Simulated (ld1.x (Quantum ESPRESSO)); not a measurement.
# Hf (Z = 72): excitation energies, all-electron against TM

hafnium, norm-conserving Troullier–Martins (Kleinman–Bylander form), made with ld1.x (Quantum ESPRESSO) 7.5 (PBE, scalar-relativistic). Core [Kr] 4d10 4f14, reference 5s2 5p6 5d2 6s1 6p0 (charge +1). Waves: 5p (bound): rc 1.75 bohr; 5d (bound): rc 2.90 bohr; 5s (bound): rc 1.75 bohr. Local part: the s channel. Core correction: Bessel-smoothed model core inside 1.70 bohr.

Occupied shells without a wave of their own: 6s. They enter only through the test configuration that unscreens the potential, and ld1.x also counts them in the model core charge.

Energies are relative to the spin-unpolarised reference configuration 5s2 5p6 5d2 6s1 6p0; without spin polarisation the order of configurations can differ from experiment.

ld1.x takes every shell without a wave as core, so the model core holds the 6s electrons as well and exchange and correlation see them twice. This cancels in the reference configuration, but the file is broken for other ones, and its errors say nothing about a proper core correction.

| valence configuration | charge | ΔE all-electron (eV) | error AE − PS (meV) |
| --- | --- | --- | --- |
| 5s2 5p6 5d2 6s2 6p0 | 0 | -7.976 | +929 |
| 5s2 5p6 5d2 6s0 6p0 | +2 | 14.180 | -1696 |
| 5s2 5p6 5d1 6s0 6p0 | +3 | 35.974 | -2436 |
| 5s2 5p6 5d1 6s2 6p0 | +1 | -1.478 | +1382 |
| 5s2 5p6 5d2 6s1 6p1 | 0 | -4.150 | -54 |
| 5s2 5p6 5d2 6s1.5 6p0 | +0.5 | -4.722 | +543 |
| 5s2 5p6 5d2 6s0 6p1 | +1 | 4.679 | -1349 |

Levels in the configuration 5s2 5p6 5d1 6s2 6p0:

| level | all-electron (eV) | pseudo (eV) |
| --- | --- | --- |
| 5s | -76.323 | -75.409 |
| 5p | -44.716 | -43.968 |
| 5d | -10.676 | -10.201 |
| 6s | -11.851 | -12.879 |

These tests converged, but a pseudo level misses the all-electron one widely, so the file describes the atom poorly there or has found another state: 5s2 5p6 5d2 6s0 6p0: empty 6s by 2.2 eV; 5s2 5p6 5d1 6s0 6p0: empty 6s by 2.9 eV.

The potential misses its own reference levels by up to 1.3 eV, so it is not fit for use.

The run behind this took 1.8 s (wall time) on one thread (processor not recorded).
